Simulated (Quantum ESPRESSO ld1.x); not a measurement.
The numbers below are computed, except where a source is named.
Species: Er VI. Configuration: [Kr] 4d10 4f10 5s2 5p5. Code: ld1.x of Quantum ESPRESSO 7.5. Model: scalar-relativistic Kohn-Sham, revPBE, spin-unpolarised, spherical densities, point nucleus.

Unscreened Slater integrals over Kohn-Sham orbitals (hartree).

integral      value
F0(4f,4f)    1.2866
F2(4f,4f)   0.61565
F4(4f,4f)   0.38701
F6(4f,4f)   0.27862
F0(4f,5p)   0.80091
F2(4f,5p)   0.27307
G2(4f,5p)   0.13131
G4(4f,5p)   0.10438
F0(4f,5s)   0.88649
G3(4f,5s)   0.15511
F0(4f,4d)    1.4020
F2(4f,4d)   0.67666
F4(4f,4d)   0.43286
G1(4f,4d)   0.79279
G3(4f,4d)   0.50053
G5(4f,4d)   0.35462
F0(4f,4p)    1.4463
F2(4f,4p)   0.70204
G2(4f,4p)   0.60688
G4(4f,4p)   0.42010
F0(5p,5p)   0.66578
F2(5p,5p)   0.36235
F0(5p,5s)   0.70560
G1(5p,5s)   0.47634
F0(5p,4d)   0.82849
F2(5p,4d)   0.23714
G1(5p,4d)  0.065858
G3(5p,4d)  0.064674
F0(5p,4p)   0.83604
F2(5p,4p)   0.22064
G0(5p,4p)  0.043389
G2(5p,4p)  0.055950
F0(5s,5s)   0.75634
F0(5s,4d)   0.92367
G2(5s,4d)  0.097540
F0(5s,4p)   0.93364
G1(5s,4p)  0.070656
F0(4d,4d)    1.5543
F2(4d,4d)   0.79021
F4(4d,4d)   0.52901
F0(4d,4p)    1.6088
F2(4d,4p)   0.82531
G1(4d,4p)    1.0479
G3(4d,4p)   0.65670
F0(4p,4p)    1.6712
F2(4p,4p)   0.87520

Derived for the open shells (J is the average intra-shell exchange parameter used in DFT+U). 4f: F4/F2 = 0.629, F6/F2 = 0.453, J = (286 F2 + 195 F4 + 250 F6)/6435 = 0.04991 hartree. 5p: J = F2/5 = 0.07247 hartree.

Cost: the calculation behind this took 1.4 s on one thread (processor not recorded).
